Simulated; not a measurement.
Two isomers of C3H7BO: A = `B/C(O)=C/C`, B = `C=COBC`.

Calculated with an electronic-structure code (gas phase, PBE0-D4/def2-TZVP geometries, no zero-point term in ΔE). CBS: MP2 limit from def2 TZ/QZ plus the TZ coupled-cluster correction, frozen cores. DFT in def2-TZVPP. B3LYP here is the variant with VWN-RPA as its local correlation; programs differ in this. One conformer a species, not always the lowest.

**Question.** Which isomer does CCSD(T)/CBS put lower? Give the gap. (Estimate.)

**Answer.** The calculation gave: B, by 135.7 kJ/mol.

**Question.** Give E(B) − E(A) in kJ/mol with B3LYP-D4, ωB97M-V, MP2/def2-TZVPP, CCSD/def2-TZVPP, r2SCAN-D4, PBE0-D4, HF/def2-TZVPP. (Estimate.)

**Answer.** The program gave: B3LYP-D4 -134.5, ωB97M-V -137.7, MP2/def2-TZVPP -135.4, CCSD/def2-TZVPP -139.1, r2SCAN-D4 -132.0, PBE0-D4 -128.8, HF/def2-TZVPP -142.4. None reverses the order clearly.

Largest T1 diagnostic: 0.013.

In def2-TZVPP, CCSD(T) changes the Hartree–Fock value by +5.7 kJ/mol (the triples alone add +2.3 kJ/mol) and MP2 changes it by +7.0 kJ/mol. From PBE to PBE0 (25 % exact exchange), in def2-TZVPP and without D4, E(B) − E(A) moves by −3.7 kJ/mol.

Wall times of runs on species here (12 atoms): PBE0-D4/def2-TZVPP single point (2 runs), 2.3 to 2.7 s each; CCSD(T)/def2-TZVPP single point (2 runs), 2.3 to 2.7 min each. They ran on 4 threads of Arm Neoverse V1. The hosts were shared, and the program was a development build.
